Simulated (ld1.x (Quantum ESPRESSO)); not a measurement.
Nd: ultrasoft pseudisation with LDA (PZ), scalar-relativistic reference atom.

Nd, ultrasoft, made with ld1.x (Quantum ESPRESSO) 7.5 (LDA (PZ), scalar-relativistic). Core [Xe], reference 4f4 5d0 6s1 6p0 (charge +1). Waves: 6s (bound): rcut 3.00, rcutus 3.50 bohr; 6s channel at -0.15 Ry: rcut 3.00, rcutus 3.50 bohr; 6p (bound, empty): rcut 3.85, rcutus 4.40 bohr; 6p channel at 1.1 Ry: rcut 3.85, rcutus 4.40 bohr; 5d (bound, empty): rcut 2.90, rcutus 3.55 bohr; 5d channel at 0.75 Ry: rcut 2.90, rcutus 3.55 bohr; 4f (bound): rcut 1.20, rcutus 1.60 bohr; 4f channel at 2.2 Ry: rcut 1.20, rcutus 1.60 bohr. Local part: all-electron potential smoothed inside 1.30 bohr (lloc = -1). Core correction: none. Augmentation charge: PSQ, inside the norm-conserving radii.

Question: Does the generator finish with these settings?

Answer: No. ld1.x (Quantum ESPRESSO) 7.5 stopped with "chargeps: negative rho": the pseudo-density turned negative during the self-consistent test, most likely because a state had been found with a wrong node count and its wave set to zero before. Before that it printed "Warning: n=1, l=0 expected 0 nodes, found 1".

The calculation behind this lasted 0.65 s of wall time on one thread (processor not recorded).
